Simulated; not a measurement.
# Molecular dynamics of BBrF$_{2}$H$_{2}$

The input (input.yaml):

```yaml
crystal:
  periodic: [false, false, false]
  atoms:
    - { symbol: B, position_ang: [0.010974, 0.22822, 0.015098] }
    - { symbol: F, position_ang: [0.02437, -0.132208, 1.554002] }
    - { symbol: F, position_ang: [1.161058, -0.159638, -0.525604] }
    - { symbol: H, position_ang: [-1.060775, -0.01549, -0.485524] }
    - { symbol: Br, position_ang: [0.066653, 2.3544, 0.597769] }
    - { symbol: H, position_ang: [0.065521, 1.007317, 1.70156] }
basis:
  gaussian: { orbitals: def2-SVP }
hamiltonian:
  xc: pbe
md:
  timestep: 0.5
  n_steps: 200
  ensemble: nve
  temperature: 100.0
  initial_velocities: maxwell_boltzmann
  seed: 6476
```

Launched with:

```bash
$ dft run input.yaml --threads 2 --pin off --max-ram 3072MiB --backend cpu --events-out ev --progress --plain --runs-dir out
```

It starts at the highest image of a converged band, a first-order saddle point between two minima.

Output, in part (one step line in 3, the closing report, with atoms numbered from 0):

```
md step     0: t =     0.00 fs  T =   100.0 K  F+E_penalty+E_count = -76160.95485057 eV  E_kin = 0.051704 eV  conserved = -76160.90314657 eV  (25 SCF iters)
md step     3: t =     1.50 fs  T =    99.0 K  F+E_penalty+E_count = -76160.95431893 eV  E_kin = 0.051178 eV  conserved = -76160.90314122 eV  (28 SCF iters)
md step     6: t =     3.00 fs  T =    97.3 K  F+E_penalty+E_count = -76160.95342087 eV  E_kin = 0.050291 eV  conserved = -76160.90313037 eV  (28 SCF iters)
md step     9: t =     4.50 fs  T =    97.6 K  F+E_penalty+E_count = -76160.95359719 eV  E_kin = 0.050474 eV  conserved = -76160.90312347 eV  (29 SCF iters)
md step    12: t =     6.00 fs  T =   101.9 K  F+E_penalty+E_count = -76160.95581779 eV  E_kin = 0.052694 eV  conserved = -76160.90312378 eV  (28 SCF iters)
md step    15: t =     7.50 fs  T =   110.1 K  F+E_penalty+E_count = -76160.96005144 eV  E_kin = 0.056919 eV  conserved = -76160.90313213 eV  (29 SCF iters)
md step    18: t =     9.00 fs  T =   120.3 K  F+E_penalty+E_count = -76160.96536880 eV  E_kin = 0.062225 eV  conserved = -76160.90314410 eV  (29 SCF iters)
md step    21: t =    10.50 fs  T =   130.6 K  F+E_penalty+E_count = -76160.97065015 eV  E_kin = 0.067505 eV  conserved = -76160.90314536 eV  (27 SCF iters)
md step    24: t =    12.00 fs  T =   141.8 K  F+E_penalty+E_count = -76160.97644142 eV  E_kin = 0.073316 eV  conserved = -76160.90312558 eV  (28 SCF iters)
md step    27: t =    13.50 fs  T =   159.4 K  F+E_penalty+E_count = -76160.98552814 eV  E_kin = 0.082408 eV  conserved = -76160.90311997 eV  (28 SCF iters)
md step    30: t =    15.00 fs  T =   184.1 K  F+E_penalty+E_count = -76160.99837134 eV  E_kin = 0.095213 eV  conserved = -76160.90315878 eV  (29 SCF iters)
md step    33: t =    16.50 fs  T =   206.8 K  F+E_penalty+E_count = -76161.01009962 eV  E_kin = 0.106912 eV  conserved = -76160.90318714 eV  (28 SCF iters)
md step    36: t =    18.00 fs  T =   220.6 K  F+E_penalty+E_count = -76161.01722729 eV  E_kin = 0.114067 eV  conserved = -76160.90316056 eV  (25 SCF iters)
md step    39: t =    19.50 fs  T =   231.9 K  F+E_penalty+E_count = -76161.02301119 eV  E_kin = 0.119883 eV  conserved = -76160.90312809 eV  (29 SCF iters)
md step    42: t =    21.00 fs  T =   247.9 K  F+E_penalty+E_count = -76161.03131364 eV  E_kin = 0.128154 eV  conserved = -76160.90315940 eV  (27 SCF iters)
md step    45: t =    22.50 fs  T =   261.4 K  F+E_penalty+E_count = -76161.03837503 eV  E_kin = 0.135163 eV  conserved = -76160.90321171 eV  (28 SCF iters)
md step    48: t =    24.00 fs  T =   263.2 K  F+E_penalty+E_count = -76161.03922137 eV  E_kin = 0.136070 eV  conserved = -76160.90315139 eV  (28 SCF iters)
md step    51: t =    25.50 fs  T =   267.2 K  F+E_penalty+E_count = -76161.04127464 eV  E_kin = 0.138159 eV  conserved = -76160.90311608 eV  (28 SCF iters)
md step    54: t =    27.00 fs  T =   280.0 K  F+E_penalty+E_count = -76161.04798005 eV  E_kin = 0.144765 eV  conserved = -76160.90321458 eV  (25 SCF iters)
md step    57: t =    28.50 fs  T =   282.2 K  F+E_penalty+E_count = -76161.04908558 eV  E_kin = 0.145903 eV  conserved = -76160.90318209 eV  (28 SCF iters)
md step    60: t =    30.00 fs  T =   280.3 K  F+E_penalty+E_count = -76161.04801905 eV  E_kin = 0.144917 eV  conserved = -76160.90310162 eV  (28 SCF iters)
md step    63: t =    31.50 fs  T =   291.0 K  F+E_penalty+E_count = -76161.05363676 eV  E_kin = 0.150458 eV  conserved = -76160.90317832 eV  (29 SCF iters)
md step    66: t =    33.00 fs  T =   297.7 K  F+E_penalty+E_count = -76161.05718353 eV  E_kin = 0.153945 eV  conserved = -76160.90323866 eV  (29 SCF iters)
md step    69: t =    34.50 fs  T =   290.5 K  F+E_penalty+E_count = -76161.05328086 eV  E_kin = 0.150179 eV  conserved = -76160.90310150 eV  (27 SCF iters)
md step    72: t =    36.00 fs  T =   295.3 K  F+E_penalty+E_count = -76161.05585572 eV  E_kin = 0.152687 eV  conserved = -76160.90316876 eV  (25 SCF iters)
md step    75: t =    37.50 fs  T =   299.7 K  F+E_penalty+E_count = -76161.05820120 eV  E_kin = 0.154956 eV  conserved = -76160.90324540 eV  (27 SCF iters)
md step    78: t =    39.00 fs  T =   288.2 K  F+E_penalty+E_count = -76161.05210514 eV  E_kin = 0.148993 eV  conserved = -76160.90311203 eV  (27 SCF iters)
md step    81: t =    40.50 fs  T =   287.0 K  F+E_penalty+E_count = -76161.05153133 eV  E_kin = 0.148401 eV  conserved = -76160.90313079 eV  (27 SCF iters)
md step    84: t =    42.00 fs  T =   292.4 K  F+E_penalty+E_count = -76161.05445508 eV  E_kin = 0.151208 eV  conserved = -76160.90324742 eV  (25 SCF iters)
md step    87: t =    43.50 fs  T =   283.2 K  F+E_penalty+E_count = -76161.04951490 eV  E_kin = 0.146400 eV  conserved = -76160.90311467 eV  (24 SCF iters)
md step    90: t =    45.00 fs  T =   284.5 K  F+E_penalty+E_count = -76161.05023069 eV  E_kin = 0.147101 eV  conserved = -76160.90312956 eV  (25 SCF iters)
md step    93: t =    46.50 fs  T =   293.8 K  F+E_penalty+E_count = -76161.05513437 eV  E_kin = 0.151886 eV  conserved = -76160.90324864 eV  (25 SCF iters)
md step    96: t =    48.00 fs  T =   288.1 K  F+E_penalty+E_count = -76161.05206475 eV  E_kin = 0.148950 eV  conserved = -76160.90311524 eV  (26 SCF iters)
md step    99: t =    49.50 fs  T =   292.4 K  F+E_penalty+E_count = -76161.05432467 eV  E_kin = 0.151201 eV  conserved = -76160.90312401 eV  (26 SCF iters)
md step   102: t =    51.00 fs  T =   304.7 K  F+E_penalty+E_count = -76161.06079284 eV  E_kin = 0.157529 eV  conserved = -76160.90326356 eV  (25 SCF iters)
md step   105: t =    52.50 fs  T =   298.6 K  F+E_penalty+E_count = -76161.05751167 eV  E_kin = 0.154381 eV  conserved = -76160.90313039 eV  (25 SCF iters)
md step   108: t =    54.00 fs  T =   299.2 K  F+E_penalty+E_count = -76161.05784944 eV  E_kin = 0.154716 eV  conserved = -76160.90313374 eV  (26 SCF iters)
md step   111: t =    55.50 fs  T =   305.8 K  F+E_penalty+E_count = -76161.06138355 eV  E_kin = 0.158115 eV  conserved = -76160.90326863 eV  (25 SCF iters)
md step   114: t =    57.00 fs  T =   292.9 K  F+E_penalty+E_count = -76161.05456881 eV  E_kin = 0.151442 eV  conserved = -76160.90312657 eV  (26 SCF iters)
md step   117: t =    58.50 fs  T =   287.1 K  F+E_penalty+E_count = -76161.05156650 eV  E_kin = 0.148439 eV  conserved = -76160.90312763 eV  (26 SCF iters)
md step   120: t =    60.00 fs  T =   288.3 K  F+E_penalty+E_count = -76161.05232559 eV  E_kin = 0.149061 eV  conserved = -76160.90326410 eV  (25 SCF iters)
md step   123: t =    61.50 fs  T =   271.7 K  F+E_penalty+E_count = -76161.04358993 eV  E_kin = 0.140470 eV  conserved = -76160.90311980 eV  (25 SCF iters)
md step   126: t =    63.00 fs  T =   264.2 K  F+E_penalty+E_count = -76161.03975404 eV  E_kin = 0.136617 eV  conserved = -76160.90313656 eV  (25 SCF iters)
md step   129: t =    64.50 fs  T =   263.2 K  F+E_penalty+E_count = -76161.03934124 eV  E_kin = 0.136086 eV  conserved = -76160.90325490 eV  (25 SCF iters)
md step   132: t =    66.00 fs  T =   246.5 K  F+E_penalty+E_count = -76161.03056005 eV  E_kin = 0.127461 eV  conserved = -76160.90309917 eV  (25 SCF iters)
md step   135: t =    67.50 fs  T =   243.5 K  F+E_penalty+E_count = -76161.02902137 eV  E_kin = 0.125897 eV  conserved = -76160.90312471 eV  (25 SCF iters)
md step   138: t =    69.00 fs  T =   249.0 K  F+E_penalty+E_count = -76161.03202524 eV  E_kin = 0.128765 eV  conserved = -76160.90326001 eV  (25 SCF iters)
md step   141: t =    70.50 fs  T =   238.7 K  F+E_penalty+E_count = -76161.02651535 eV  E_kin = 0.123418 eV  conserved = -76160.90309776 eV  (26 SCF iters)
md step   144: t =    72.00 fs  T =   242.1 K  F+E_penalty+E_count = -76161.02831807 eV  E_kin = 0.125169 eV  conserved = -76160.90314946 eV  (25 SCF iters)
md step   147: t =    73.50 fs  T =   250.2 K  F+E_penalty+E_count = -76161.03259499 eV  E_kin = 0.129341 eV  conserved = -76160.90325449 eV  (26 SCF iters)
md step   150: t =    75.00 fs  T =   242.2 K  F+E_penalty+E_count = -76161.02833534 eV  E_kin = 0.125235 eV  conserved = -76160.90310068 eV  (25 SCF iters)
md step   153: t =    76.50 fs  T =   246.7 K  F+E_penalty+E_count = -76161.03072104 eV  E_kin = 0.127563 eV  conserved = -76160.90315760 eV  (25 SCF iters)
md step   156: t =    78.00 fs  T =   252.3 K  F+E_penalty+E_count = -76161.03370878 eV  E_kin = 0.130441 eV  conserved = -76160.90326755 eV  (25 SCF iters)
md step   159: t =    79.50 fs  T =   240.0 K  F+E_penalty+E_count = -76161.02719840 eV  E_kin = 0.124111 eV  conserved = -76160.90308724 eV  (26 SCF iters)
md step   162: t =    81.00 fs  T =   242.1 K  F+E_penalty+E_count = -76161.02838718 eV  E_kin = 0.125195 eV  conserved = -76160.90319201 eV  (26 SCF iters)
md step   165: t =    82.50 fs  T =   240.5 K  F+E_penalty+E_count = -76161.02760784 eV  E_kin = 0.124361 eV  conserved = -76160.90324714 eV  (26 SCF iters)
md step   168: t =    84.00 fs  T =   223.8 K  F+E_penalty+E_count = -76161.01880491 eV  E_kin = 0.115723 eV  conserved = -76160.90308218 eV  (25 SCF iters)
md step   171: t =    85.50 fs  T =   223.5 K  F+E_penalty+E_count = -76161.01873742 eV  E_kin = 0.115555 eV  conserved = -76160.90318276 eV  (26 SCF iters)
md step   174: t =    87.00 fs  T =   220.1 K  F+E_penalty+E_count = -76161.01705921 eV  E_kin = 0.113809 eV  conserved = -76160.90325019 eV  (25 SCF iters)
md step   177: t =    88.50 fs  T =   203.2 K  F+E_penalty+E_count = -76161.00812536 eV  E_kin = 0.105059 eV  conserved = -76160.90306603 eV  (26 SCF iters)
md step   180: t =    90.00 fs  T =   204.5 K  F+E_penalty+E_count = -76161.00897312 eV  E_kin = 0.105747 eV  conserved = -76160.90322614 eV  (25 SCF iters)
md step   183: t =    91.50 fs  T =   197.1 K  F+E_penalty+E_count = -76161.00511218 eV  E_kin = 0.101908 eV  conserved = -76160.90320410 eV  (25 SCF iters)
md step   186: t =    93.00 fs  T =   183.5 K  F+E_penalty+E_count = -76160.99796112 eV  E_kin = 0.094890 eV  conserved = -76160.90307144 eV  (25 SCF iters)
md step   189: t =    94.50 fs  T =   189.1 K  F+E_penalty+E_count = -76161.00099207 eV  E_kin = 0.097763 eV  conserved = -76160.90322902 eV  (25 SCF iters)
md step   192: t =    96.00 fs  T =   183.8 K  F+E_penalty+E_count = -76160.99824881 eV  E_kin = 0.095045 eV  conserved = -76160.90320403 eV  (25 SCF iters)
md step   195: t =    97.50 fs  T =   174.0 K  F+E_penalty+E_count = -76160.99301153 eV  E_kin = 0.089942 eV  conserved = -76160.90306933 eV  (25 SCF iters)
md step   198: t =    99.00 fs  T =   181.9 K  F+E_penalty+E_count = -76160.99731359 eV  E_kin = 0.094042 eV  conserved = -76160.90327191 eV  (25 SCF iters)
md step   200: t =   100.00 fs  T =   177.7 K  F+E_penalty+E_count = -76160.99509309 eV  E_kin = 0.091863 eV  conserved = -76160.90322970 eV  (25 SCF iters)
Total energy: -76160.99512027 eV, -2798.8649468932 hartree
Atom 0 at     0.048491     0.641079    -0.310700 Å, force    -0.357263    -0.315622    -0.016902 eV/Å
Atom 1 at    -0.068363    -0.624464     2.160717 Å, force    -0.014023     0.500773    -0.005257 eV/Å
Atom 2 at     1.162847     0.022867    -0.631842 Å, force     0.209891     0.086669     0.024096 eV/Å
Atom 3 at    -1.026897     0.170066    -0.601911 Å, force     0.011176     0.000691    -0.009808 eV/Å
Atom 4 at     0.084860     2.378949     0.515339 Å, force     0.127629     0.101554     0.134244 eV/Å
Atom 5 at    -0.099872     0.286224     2.413305 Å, force     0.022590    -0.374064    -0.126374 eV/Å
Dipole moment:    -0.091737     0.247145     0.091019 e Å
```

All steps were run. The conserved energy stayed within 0.022 meV per atom of its start (net change -0.014 meV per atom), so the integration is sound. The kinetic energy rose, since the run started high on the potential surface and went downhill. It ends in pieces (BBrFH + FH), so much of that is their flight and rotation, not heat. A run of 0.1 ps of so small a system gives no equilibrium averages. The orbitals stay closed-shell, which can raise the energy where a bond breaks towards radicals; this wasn't checked here.

Between its relaxed ends the band would form B1–Br5, F2–H6 and break B1–F2, Br5–H6. These pairs go: B1–Br5 2.21 → 1.92 Å, F2–H6 1.15 → 0.95 Å, B1–F2 1.58 → 2.78 Å, Br5–H6 1.74 → 2.83 Å. In the last frame they stand as after the step (other bonds may differ from the relaxed reactants and products). It ends as BBrFH + FH. Pairs count as bonded within 1.25 times the sum of covalent radii (0.12 Å more for H–H).

Last frame:

```xyz
6
Properties=species:S:1:pos:R:3
B 0.049 0.641 -0.311
F -0.068 -0.625 2.161
F 1.163 0.023 -0.632
H -1.027 0.170 -0.602
Br 0.085 2.379 0.515
H -0.100 0.286 2.413
```

Time of the run: 3.5 min on 2 threads of Arm Neoverse V1, with other jobs on the host, peak memory 0.12 GiB.
